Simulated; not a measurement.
Reactions of F2H4O2Si2 (`O[SiH](F)O[SiH2]F`).

Calculated with an electronic-structure code (gas phase, PBE0-D4/def2-TZVP geometries, no zero-point term in ΔE). CBS: MP2 limit from def2 TZ/QZ plus the TZ coupled-cluster correction, frozen cores. This one scheme is used for every species, atoms too. DFT in def2-TZVPP. B3LYP here is the variant with VWN-RPA as its local correlation; programs differ in this. No spin–orbit coupling; open shells (•) take unrestricted orbitals. Spin–orbit coupling would lower the free atoms: a little for F. Bonds to Ge are less sure, by a few kJ/mol each and by 10 to 20 or more in all where they break to atoms, as the def2 sets lack core-valence functions. Scalar relativity is left out up to krypton. Each species was taken in one conformer, which may not be the lowest.

```
                                                                           reaction  PBE0-D4 (kJ/mol)  MP2/CBS(def2) (kJ/mol)  B3LYP-D4 (kJ/mol)
                `O[SiH](F)O[SiH2]F` + `C[SiH2]O` → `C[SiH2]O[SiH2]F` + `O[SiH](O)F`                -6                      -6                 -6
                                     `O[SiH](F)O[SiH2]F` → F• + `O[SiH](F)O[SiH2]`•               647                     715                655
            `O[SiH](F)O[SiH2]F` + `C#CN[SiH3]` → `O[SiH](F)N[SiH3]` + `C#CO[SiH2]F`               103                     109                108
`O[SiH](F)O[SiH2]F` + `C[SiH](F)[GeH3]` → `C[SiH](F)[SiH2]F` + `O[SiH](F)[O][GeH3]`               113                     123                115
                              `O[SiH](F)O[SiH2]F` + H–F → `F[SiH2]O[SiH](F)F` + H₂O               -38                     -39                -41
                             `O[SiH](F)O[SiH2]F` + HCl → `O[SiH](F)O[SiH2]Cl` + H–F                34                      35                 43
                           `O[SiH](F)O[SiH2]F` + CH₃OH → `CO[SiH2]O[SiH](O)F` + H–F                34                      31                 36
                      `O[SiH](F)O[SiH2]F` + `C#COC` → `C#CO[SiH2]F` + `CO[SiH](O)F`                38                      39                 39
                              `O[SiH](F)O[SiH2]F` + H₂O → `O[SiH](O)F` + `O[SiH2]F`                14                      18                 17
                                 `O[SiH](F)O[SiH2]F` + H₂ → `F[SiH2]O[SiH2]F` + H₂O                98                     106                103
```

(1) Give the CCSD(T)/CBS values in the same order. (Best estimate.)

Largest T1 diagnostic: 0.013, for `O[SiH](F)O[SiH2]`•.

## Answers

(1) The program gave: -6, 683, 106, 119, -41, 40, 33, 39, 19, 101 kJ/mol.

Wall times of runs on species here (2 to 14 atoms): PBE0-D4/def2-TZVPP single point (23 runs), 0.05 to 11 s each on 2 to 4 threads, plus one NVIDIA H100 GPU for one of the runs; B3LYP-D4/def2-TZVPP single point (23 runs), 0.1 to 17 s each on 2 to 4 threads, plus one NVIDIA H100 GPU for one of the runs; PBE0-D4/def2-TZVP relaxation (23 runs), 0.15 s to 4 min each on 2 to 4 threads, plus one NVIDIA H100 GPU for 2 of the runs; CCSD(T)/def2-TZVPP single point (23 runs), 0.1 s to 6.1 min each on 2 to 4 threads, plus one NVIDIA H100 GPU for 3 of the runs; PBE0-D4/def2-TZVP vibrational analysis (19 runs), 0.15 s to 4.7 min each on 2 to 4 threads. They ran on various AMD EPYC, Arm Neoverse and Intel Xeon processors (where recorded). Some hosts and some GPUs were shared, so the times are rough. The program was a development build.
